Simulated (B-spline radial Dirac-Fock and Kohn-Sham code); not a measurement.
**Subshell cross sections of W⁶⁺, photon energy 721 eV**

System: tungsten as W⁶⁺, [Xe] 4f14.

Level of theory: independent-particle photoionisation in a Dirac-Hartree-Slater potential with a Latter tail, all multipoles, thresholds from Dirac-Fock ΔSCF; a radial B-spline solver. The asymmetry parameter β is from the dipole term alone. Kinetic energies are from the vacuum level.

The last column is dσ/dΩ = σ/(4π) · [1 − (β/2) P₂(cos θ)] at θ = 90° from the beam of unpolarised light.

| subshell | electrons | binding (eV) | kinetic (eV) | σ (kb) | β | dσ/dΩ (kb/sr) |
| --- | --- | --- | --- | --- | --- | --- |
| 4s | 2 | 690.2 | 30.84 | 60.7 | 1.79 | 6.99 |
| 4p1/2 | 2 | 586.6 | 134.4 | 51.8 | 0.49 | 4.63 |
| 4p3/2 | 4 | 518.8 | 202.2 | 179 | 0.74 | 16.9 |
| 4d3/2 | 4 | 348.4 | 372.6 | 237 | 0.52 | 21.3 |
| 4d5/2 | 6 | 335.9 | 385.1 | 366 | 0.73 | 34.5 |
| 4f5/2 | 6 | 121.1 | 599.9 | 465 | 0.88 | 45.2 |
| 4f7/2 | 8 | 119.0 | 602.0 | 600 | 0.89 | 58.4 |
| 5s | 2 | 166.6 | 554.4 | 16.2 | 1.88 | 1.89 |
| 5p1/2 | 2 | 131.5 | 589.5 | 13.2 | 1.35 | 1.40 |
| 5p3/2 | 4 | 120.5 | 600.5 | 36.1 | 1.31 | 3.81 |

Branching ratios of the spin-orbit partners (statistical value in brackets): 4p 3.46 (2.00), 4d 1.55 (1.50), 4f 1.29 (1.33), 5p 2.74 (2.00).

Run: 7.1 s of CPU time on 1 thread of Neoverse-N1 (shared host), peak memory 0.38 GiB.

Values without a named source are computed, but for edge energies of neutral atoms, which are taken from tables.
